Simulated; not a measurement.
```yaml
crystal:
  periodic: [false, false, false]
  atoms:
    - {symbol: Cu, position_ang: [0.000628, 0.004756, -1.576208]}
    - {symbol: C, position_ang: [-0.001970, -0.001838, 0.285452]}
    - {symbol: N, position_ang: [0.652926, 0.837007, 1.146449]}
    - {symbol: C, position_ang: [0.418118, 0.532299, 2.477849]}
    - {symbol: C, position_ang: [-0.424843, -0.549561, 2.473934]}
    - {symbol: N, position_ang: [-0.657948, -0.846004, 1.140355]}
    - {symbol: H, position_ang: [1.245714, 1.598751, 0.816446]}
    - {symbol: H, position_ang: [0.857319, 1.094141, 3.306917]}
    - {symbol: H, position_ang: [-0.865089, -1.116507, 3.298964]}
    - {symbol: H, position_ang: [-1.250268, -1.605764, 0.804984]}
    - {symbol: N, position_ang: [0.004603, 0.012134, -3.387222]}
    - {symbol: C, position_ang: [0.008174, 0.016947, -4.589195]}
    - {symbol: S, position_ang: [0.012626, 0.023620, -6.198726]}
basis:
  gaussian: {orbitals: def2-SVP}
hamiltonian: {xc: {name: SPW92}}
scf: {lower_state_search: off}
```

```sh
$ dft run in.yaml --threads 4 --pin off --events-out ev --progress --plain --max-ram 4787MiB
```

Output, abridged:

```
Functional definition: SPW92
1969 factors; their error is unknown
mean field evaluation 1: about -63941.1190 eV, gradient 8.6e1 eV
mean field evaluation 2: about -63804.7350 eV, gradient 3.0e2 eV
mean field evaluation 4: about -63950.9483 eV, gradient 7.6e1 eV
mean field evaluation 8: about -63958.4942 eV, gradient 6.6e-1 eV
mean field evaluation 16: about -63958.3792 eV, gradient 7.3e-4 eV
mean field -63958.37917390 eV, -2350.4270820943 hartree, gradient 8.6e-6 eV, S^2 0.000000; 0 other end points of the search recorded, 0 dependent functions left out
reference -63958.37922912 eV, -2350.4270841235 hartree; 47, 47 occupied and 120, 120 virtual orbitals, 1969 factors
Total energy: -63958.37922912 eV, -2350.4270841235 hartree
Checks for a lower state left out: stability, starts, cluster_reference, orbital_swaps, neighbouring_geometries, increment
```

Hardware: 4 threads of AMD EPYC 9B45 on a shared host. Wall time 0.4 s.
